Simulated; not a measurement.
All-electron atom: Md90+ in [Ne] 3s1.

Calculated with a radial shooting solver on a logarithmic mesh with Libxc functionals: scalar-relativistic Kohn-Sham, BLYP, spin-polarised, spherical densities, finite nucleus; open shells are filled with parallel spins first (spin-orbit coupling, left out, can overturn this in heavy ions); Fermi nuclear charge, rms radius 5.89 fm (estimated from 0.836 A^(1/3) + 0.57 fm).

Energy parts (Ry):
total: -46263.0516
kinetic: 61253.3371
electron-nucleus: -109706.6317
Hartree: 2626.9050
exchange-correlation: -436.6620

Orbitals (lengths in bohr, moments of r in powers of bohr; r(max) is where P^2 peaks):
orbital  occ.  eigenvalue (Ry)      <r>    r(max)
1s up       1        -11471.06  0.01180  0.006773
1s down     1        -11470.48  0.01180  0.006773
2s up       1        -2772.589  0.04895   0.04129
2s down     1        -2772.021  0.04894   0.04129
2p up       3        -2357.221  0.04674   0.03624
2p down     3        -2356.672  0.04673   0.03624
3s up       1        -1133.453   0.1194    0.1132
3s down     0        -1130.646   0.1195    0.1131

The highest occupied level is 3s up at -15421.4 eV. Summed over all electrons, <r^2> = 0.03849 bohr^2, which gives a Langevin (diamagnetic) susceptibility term of -0.0305 x 10^-6 cm^3/mol.

Time and hardware: the calculation behind this took 0.1 s on one thread (processor not recorded).
